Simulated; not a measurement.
Reactions of C₂H₆SeSi (`[SeH]C1C[SiH2]1`).

Calculated with an electronic-structure code (gas phase, PBE0-D4/def2-TZVP geometries, no zero-point term in ΔE). CCSD(T)/CBS adds triple-zeta CCSD(T) − MP2 to the extrapolated MP2 energy (def2 sets, frozen cores). This one scheme is used for every species. DFT in def2-TZVPP. def2 core potentials past Kr. For In, Se outer-core shells are correlated without core-valence functions, which leaves a few kJ/mol of doubt a bond. Scalar relativity is left out up to krypton. Each species was taken in one conformer, which may not be the lowest.

```json
{"reaction": "`[SeH]C1C[SiH2]1` + `[F][InH][Cl]` → `[F][In]([Cl])[SeH]` + `C1C[SiH2]1`", "ωB97X-V (kJ/mol)": "-140", "CCSD/CBS(def2) (kJ/mol)": "-147", "PBE-D4 (kJ/mol)": "-141", "CCSD(T)/CBS(def2) (kJ/mol)": "-145"}
{"reaction": "`[SeH]C1C[SiH2]1` + H–F → `FC1C[SiH2]1` + H₂Se", "ωB97X-V (kJ/mol)": "49", "CCSD/CBS(def2) (kJ/mol)": "66", "PBE-D4 (kJ/mol)": "52", "CCSD(T)/CBS(def2) (kJ/mol)": "69"}
{"reaction": "`[SeH]C1C[SiH2]1` + `[F][AlH][F]` → `[F][Al]([F])[SeH]` + `C1C[SiH2]1`", "ωB97X-V (kJ/mol)": "-152", "CCSD/CBS(def2) (kJ/mol)": "-157", "PBE-D4 (kJ/mol)": "-152", "CCSD(T)/CBS(def2) (kJ/mol)": "-154"}
{"reaction": "`[SeH]C1C[SiH2]1` + `C[SiH3]` → `[SiH3]CC1C[SiH2]1` + H₂Se", "ωB97X-V (kJ/mol)": "7", "CCSD/CBS(def2) (kJ/mol)": "9", "PBE-D4 (kJ/mol)": "8", "CCSD(T)/CBS(def2) (kJ/mol)": "9"}
{"reaction": "`[SeH]C1C[SiH2]1` + `CO[SiH2]F` → `CO[SiH](F)[SeH]` + `C1C[SiH2]1`", "ωB97X-V (kJ/mol)": "-104", "CCSD/CBS(def2) (kJ/mol)": "-105", "PBE-D4 (kJ/mol)": "-108", "CCSD(T)/CBS(def2) (kJ/mol)": "-104"}
{"reaction": "`[SeH]C1C[SiH2]1` + `[SiH3]P` → `P[SiH2][SeH]` + `C1C[SiH2]1`", "ωB97X-V (kJ/mol)": "-102", "CCSD/CBS(def2) (kJ/mol)": "-105", "PBE-D4 (kJ/mol)": "-105", "CCSD(T)/CBS(def2) (kJ/mol)": "-104"}
{"reaction": "`[SeH]C1C[SiH2]1` + `C[SiH](F)Cl` → `C[Si](F)(Cl)[SeH]` + `C1C[SiH2]1`", "ωB97X-V (kJ/mol)": "-105", "CCSD/CBS(def2) (kJ/mol)": "-105", "PBE-D4 (kJ/mol)": "-108", "CCSD(T)/CBS(def2) (kJ/mol)": "-105"}
```

Largest T1 diagnostic: 0.015, for `[F][InH][Cl]`.

Wall times of runs on species here (2 to 15 atoms): PBE-D4/def2-TZVPP single point (17 runs), 0.2 to 4.9 s each; PBE0-D4/def2-TZVPP single point (17 runs), 0.15 to 7.5 s each; wB97X-V/def2-TZVPP single point (17 runs), 0.4 to 18 s each; PBE0-D4/def2-TZVP relaxation (17 runs), 0.76 to 57 s each; CCSD(T)/def2-TZVPP single point (17 runs), 0.25 s to 22 min each; PBE0-D4/def2-TZVP vibrational analysis (16 runs), 1.2 s to 6 min each. They ran on 2 to 4 threads of various AMD EPYC, Arm Neoverse and Intel Xeon processors (where recorded). Some hosts were shared, and the program was a development build.
